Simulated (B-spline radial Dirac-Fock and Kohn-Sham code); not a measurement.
The computed values come from a radial atomic solver: Dirac-Fock orbitals of the configuration average with a finite nucleus.

Q: This computed X-ray form factor belongs to an atom or ion in its tabulated ground configuration. Which?

```csv
sin θ/λ (Å⁻¹),f₀
0.13,69.630
0.16,68.947
0.53,53.870
1.17,30.998
1.43,25.443
1.74,20.551
2.12,16.669
3.83,9.325
5.68,5.435
```

A: U²¹⁺, with 71 electrons in [Xe] 4f14 5d3. f₀ tends to the number of electrons as s goes to zero, which the first rows give only roughly, and the rate of fall reflects the nuclear charge, 92.

Q: This computed X-ray form factor belongs to an atom or ion in its tabulated ground configuration. Which?

| sin θ/λ (Å⁻¹) | f₀ |
| --- | --- |
| 0.1 | 83.013 |
| 0.15 | 80.706 |
| 0.2 | 77.768 |
| 0.3 | 70.878 |
| 0.7 | 47.348 |
| 0.9 | 39.929 |
| 1.4 | 27.588 |
| 1.6 | 23.992 |
| 4 | 9.379 |

A: Am¹⁰⁺, with 85 electrons in [Xe] 4f14 5d10 5f3 6s2 6p2. f₀ tends to the number of electrons as s goes to zero, which the first rows give only roughly, and the rate of fall reflects the nuclear charge, 95.

Q: This computed X-ray form factor belongs to an atom or ion in its tabulated ground configuration. Which?

```
sin θ/λ (Å⁻¹)      f₀
         0.25  44.081
          0.4  42.706
         0.45  42.128
          0.5  41.497
          1.1  31.561
          1.8  21.209
          3.5  11.647
            5   7.133
            6   5.572
```

A: Bk⁵²⁺, with 45 electrons in [Kr] 4d9. f₀ tends to the number of electrons as s goes to zero, which the first rows give only roughly, and the rate of fall reflects the nuclear charge, 97.

Q: This computed X-ray form factor belongs to an atom or ion in its tabulated ground configuration. Which?

```
sin θ/λ (Å⁻¹)      f₀
          0.1  60.603
          0.2  56.832
         0.25  54.358
          0.3  51.673
          0.6  36.208
          0.8  28.726
          1.8  14.340
          3.5   6.266
            4   5.364
```

A: Yb⁸⁺, with 62 electrons in [Kr] 4d10 4f12 5s2 5p2. f₀ tends to the number of electrons as s goes to zero, which the first rows give only roughly, and the rate of fall reflects the nuclear charge, 70.
